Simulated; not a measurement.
The numbers below are computed, except where a source is named.
Lr57+, 46 electrons, occupied as [Kr] 4d10. Level of theory: Dirac Kohn-Sham, exchange-only PBE, spin-unpolarised, spherical densities, finite nucleus; Fermi nuclear charge, rms radius 5.95 fm (estimated from 0.836 A^(1/3) + 0.57 fm) (a radial shooting solver on a logarithmic mesh with Libxc functionals).

Unscreened Slater integrals over Kohn-Sham orbitals (hartree). Large and small components are both included.

integral,value
"F0(4d5/2,4d5/2)",3.2811
"F2(4d5/2,4d5/2)",1.6603
"F4(4d5/2,4d5/2)",1.1308
"F0(4d5/2,4d3/2)",3.3310
"F2(4d5/2,4d3/2)",1.6785
"G2(4d5/2,4d3/2)",1.6581
"G4(4d5/2,4d3/2)",1.1302
"F0(4d5/2,4p3/2)",3.2491
"F2(4d5/2,4p3/2)",1.6454
"G1(4d5/2,4p3/2)",2.0157
"G3(4d5/2,4p3/2)",1.2982
"F0(4d5/2,4p1/2)",3.4413
"G3(4d5/2,4p1/2)",1.3537
"F0(4d3/2,4d3/2)",3.3846
"F2(4d3/2,4d3/2)",1.7029
"F0(4d3/2,4p3/2)",3.2967
"F2(4d3/2,4p3/2)",1.6575
"G1(4d3/2,4p3/2)",1.9831
"G3(4d3/2,4p3/2)",1.2839
"F0(4d3/2,4p1/2)",3.5021
"G1(4d3/2,4p1/2)",2.2240
"F0(4p3/2,4p3/2)",3.2295
"F2(4p3/2,4p3/2)",1.6614
"F0(4p3/2,4p1/2)",3.4115
"G2(4p3/2,4p1/2)",1.5855
"F0(4p1/2,4p1/2)",3.6494

Timing: the calculation behind this needed 0.09 s (wall time) on one thread (processor not recorded).
